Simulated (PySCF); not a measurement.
Species: C4H11GeN.
Cartesian coordinates in Å at the PBE0-D3(BJ)/def2-SVP level; atoms count from 1:
```
atom  x, y, z in Å
N1     1.9821    1.0959    0.7285
C2     1.4699    0.1939   -0.2826
C3    -0.0457    0.2680   -0.3619
C4    -0.8072   -0.2076    0.9063
Ge5   -2.2518   -0.8471   -0.2803
C6    -0.6926   -0.6035   -1.4672
H7     1.6432    0.8134    1.6470
H8     2.9974    1.0449    0.7745
H9     1.7499   -0.8750   -0.1360
H10    1.8881    0.4887   -1.2610
H11   -0.3128    1.3243   -0.5393
H12   -0.3070   -1.0709    1.3784
H13   -1.0041    0.5542    1.6728
H14   -3.4016    0.1551   -0.5006
H15   -2.8283   -2.2620   -0.0692
H16   -0.7978   -0.1348   -2.4551
H17   -0.1607   -1.5625   -1.5853
```

Computed with PySCF at PBE0/pcSseg-1, non-relativistic, on one gas-phase PBE0-D3(BJ)/def2-SVP geometry that isn't relaxed in the solvent. The solvent is an IEF-PCM continuum (Bondi radii, 1.10 Å for H, scaled by 1.2). Specific hydrogen bonds and non-electrostatic terms are outside this model. Spin–orbit coupling is left out although an atom past zinc is present.

```tsv
run	E − E(gas) (kJ/mol)	HOMO (eV)	HOMO–LUMO gap (eV)	dipole (D)
gas	0.00	-6.76	7.39	1.35
P	-16.85	-6.83	7.57	1.85
Q	-7.27	-6.77	7.47	1.52
```

Problem. The runs were made in benzene and dimethylsulfoxide. Which run belongs to which solvent?

Solution. P = dimethylsulfoxide, Q = benzene. The dielectric constants are 2.271 (benzene), 46.83 (dimethylsulfoxide), and the energy falls further as ε rises. In this model the ground state sees the solvent through ε alone.

Problem. How constant is the ratio of the lowering to (ε − 1)/(2ε + 1)?

Solution. 
| solvent | (ε − 1)/(2ε + 1) | E − E(gas) (kJ/mol) | ratio (kJ/mol) | polarisation term (kJ/mol) |
| --- | --- | --- | --- | --- |
| benzene | 0.229 | -7.27 | -31.7 | -7.61 |
| dimethylsulfoxide | 0.484 | -16.85 | -34.8 | -18.94 |

The ratio changes by +9.7 % in size from benzene to dimethylsulfoxide. The polarisation term is half the interaction of the solute with the induced surface charges.

Run times: 3 timed runs behind this (PBE0/pcSseg-1 NMR shielding; inputs of 17 atoms) took 58 to 72 s of wall time each, on one thread of Intel Xeon at 2.5 GHz. The hosts were shared with other jobs, which can slow a run.
